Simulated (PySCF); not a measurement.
C₅H₉O₃, charge -1, singlet, at a GFN2-xTB geometry (a state made from the parent by changing its charge) (in this run its highest filled SCF level lies above zero, so its values depend strongly on the basis, on diffuse functions most of all); MP2/STO-3G in PySCF.

Here is a job for PySCF.
```python
from pyscf import gto, scf, mp

mol = gto.Mole()
mol.atom = '''
    C     2.76428167    0.02032316    0.86952861
    C     1.61935046   -0.12416121   -0.12695538
    O     1.74840559   -0.69107871   -1.19529565
    O     0.53081980    0.45026855    0.33963106
    C    -0.73141036    0.25234398   -0.30773061
    C    -1.46598556    1.57603375   -0.39246745
    C    -1.62289177   -0.78122846    0.52706274
    O    -2.82637619   -0.90020259    0.05958777
    H     3.71423001   -0.00073276    0.34211685
    H     2.65562580    0.94510300    1.42887293
    H     2.72735988   -0.81634912    1.56509304
    H    -0.56533635   -0.16719652   -1.30447630
    H    -1.41389722    2.08334797    0.56928856
    H    -1.06289584    2.22800338   -1.16842192
    H    -2.50371578    1.32524240   -0.60645914
    H    -0.99847619   -1.73438772    0.52675964
    H    -1.55575428   -0.39479586    1.59921369
'''
mol.basis = 'sto-3g'
mol.charge = -1
mol.verbose = 4
mol.build()

mf = scf.RHF(mol)
mf.kernel()

pt = mp.MP2(mf)
pt.kernel()
print('E(MP2) = %.10f' % pt.e_tot)
```

What the program printed (banner, timings and long lists left out):

```
PySCF version 2.14.0

[INPUT] verbose = 4
[INPUT] num. atoms = 17
[INPUT] num. electrons = 64
[INPUT] charge = -1
[INPUT] spin (= nelec alpha-beta = 2S) = 0
[INPUT] symmetry False subgroup None
[INPUT] Mole.unit = angstrom
[INPUT] Symbol           X                Y                Z      unit          X                Y                Z       unit  Magmom
[INPUT]  1 C      2.764281670000   0.020323160000   0.869528610000 AA    5.223735287455   0.038405206386   1.643170930374 Bohr   0.0
[INPUT]  2 C      1.619350460000  -0.124161210000  -0.126955380000 AA    3.060128869088  -0.234630682195  -0.239910898240 Bohr   0.0
[INPUT]  3 O      1.748405590000  -0.691078710000  -1.195295650000 AA    3.304007719759  -1.305949492418  -2.258781416384 Bohr   0.0
[INPUT]  4 O      0.530819800000   0.450268550000   0.339631060000 AA    1.003104043496   0.850884242005   0.641809686796 Bohr   0.0
[INPUT]  5 C     -0.731410360000   0.252343980000  -0.307730610000 AA   -1.382165265070   0.476861011383  -0.581526573045 Bohr   0.0
[INPUT]  6 C     -1.465985560000   1.576033750000  -0.392467450000 AA   -2.770311210967   2.978272150571  -0.741655993306 Bohr   0.0
[INPUT]  7 C     -1.622891770000  -0.781228460000   0.527062740000 AA   -3.066820975111  -1.476307830116   0.996004229063 Bohr   0.0
[INPUT]  8 O     -2.826376190000  -0.900202590000   0.059587770000 AA   -5.341076924092  -1.701136351724   0.112604565674 Bohr   0.0
[INPUT]  9 H      3.714230010000  -0.000732760000   0.342116850000 AA    7.018877482541  -0.001384715715   0.646507149099 Bohr   0.0
[INPUT] 10 H      2.655625800000   0.945103000000   1.428872930000 AA    5.018405451329   1.785985829505   2.700178504505 Bohr   0.0
[INPUT] 11 H      2.727359880000  -0.816349120000   1.565093040000 AA    5.153963216327  -1.542676258830   2.957597205063 Bohr   0.0
[INPUT] 12 H     -0.565336350000  -0.167196520000  -1.304476300000 AA   -1.068330869761  -0.315955631780  -2.465102942986 Bohr   0.0
[INPUT] 13 H     -1.413897220000   2.083347970000   0.569288560000 AA   -2.671878514084   3.936957085469   1.075799464248 Bohr   0.0
[INPUT] 14 H     -1.062895840000   2.228003380000  -1.168421920000 AA   -2.008582036540   4.210316192805  -2.207997426738 Bohr   0.0
[INPUT] 15 H     -2.503715780000   1.325242400000  -0.606459140000 AA   -4.731337117952   2.504345184661  -1.146041680339 Bohr   0.0
[INPUT] 16 H     -0.998476190000  -1.734387720000   0.526759640000 AA   -1.886846540999  -3.277517784609   0.995431453074 Bohr   0.0
[INPUT] 17 H     -1.555754280000  -0.394795860000   1.599213690000 AA   -2.939949506320  -0.746056050512   3.022075888755 Bohr   0.0

nuclear repulsion = 384.93450616818
number of shells = 33
number of NR pGTOs = 147
number of NR cGTOs = 49
basis = sto-3g
ecp = {}

******** <class 'pyscf.scf.hf.RHF'> ********
method = RHF
initial guess = minao
damping factor = 0
level_shift factor = 0
DIIS = <class 'pyscf.scf.diis.CDIIS'>
diis_start_cycle = 1
diis_space = 8
diis_damp = 0
SCF conv_tol = 1e-09
SCF conv_tol_grad = None
SCF max_cycles = 50
direct_scf = True
direct_scf_tol = 1e-13
Set gradient conv threshold to 3.16228e-05
Initial guess from minao.
init E= -415.291661386922
  HOMO = -0.242081870431433  LUMO = 0.127747383695503  gap/eV = 10.06357
cycle= 1 E= -413.240476898389  delta_E= 2.05  |g|= 0.91  |ddm|= 5.18
  HOMO = 0.293661461018307  LUMO = 0.42568846637422  gap/eV = 3.59264
cycle= 2 E= -413.47957942582  delta_E= -0.239  |g|= 0.511  |ddm|= 1.91
  HOMO = 0.144858564691199  LUMO = 0.466219865883368  gap/eV = 8.74469
cycle= 3 E= -413.549976884236  delta_E= -0.0704  |g|= 0.0865  |ddm|= 0.695
  HOMO = 0.108435795477538  LUMO = 0.471002227633176  gap/eV = 9.86594
cycle= 4 E= -413.553555172086  delta_E= -0.00358  |g|= 0.0373  |ddm|= 0.169
  HOMO = 0.107459156582754  LUMO = 0.467461066210578  gap/eV = 9.79615
cycle= 5 E= -413.554213614904  delta_E= -0.000658  |g|= 0.0102  |ddm|= 0.0733
  HOMO = 0.109650534487772  LUMO = 0.467187376580137  gap/eV = 9.72907
cycle= 6 E= -413.554308265683  delta_E= -9.47e-05  |g|= 0.00375  |ddm|= 0.0349
  HOMO = 0.109391836029852  LUMO = 0.467586026976118  gap/eV = 9.74696
cycle= 7 E= -413.554317227745  delta_E= -8.96e-06  |g|= 0.00116  |ddm|= 0.0106
  HOMO = 0.109019734202385  LUMO = 0.467564584090109  gap/eV = 9.75650
cycle= 8 E= -413.55431814678  delta_E= -9.19e-07  |g|= 0.000416  |ddm|= 0.00306
  HOMO = 0.109157647569935  LUMO = 0.467485774072195  gap/eV = 9.75060
cycle= 9 E= -413.554318282229  delta_E= -1.35e-07  |g|= 6.47e-05  |ddm|= 0.00153
  HOMO = 0.109146412568935  LUMO = 0.467499523314945  gap/eV = 9.75128
cycle= 10 E= -413.554318285025  delta_E= -2.8e-09  |g|= 1.77e-05  |ddm|= 0.000178
  HOMO = 0.109151144390148  LUMO = 0.467500210012999  gap/eV = 9.75117
cycle= 11 E= -413.554318285264  delta_E= -2.39e-10  |g|= 5.57e-06  |ddm|= 5.37e-05
  HOMO = 0.109150757366934  LUMO = 0.46750006243718  gap/eV = 9.75118
Extra cycle  E= -413.55431828528  delta_E= -1.57e-11  |g|= 2.25e-06  |ddm|= 1.08e-05
converged SCF energy = -413.55431828528

******** <class 'pyscf.mp.mp2.RMP2'> ********
nocc = 32, nmo = 49
E(RMP2) = -413.945942608313  E_corr = -0.391624323033723
E(SCS-RMP2) = -413.965571691454  E_corr = -0.411253406174887
E_corr(same-spin) = -0.067725901691055
E_corr(oppo-spin) = -0.323898421342668
E(MP2) = -413.9459426083
```
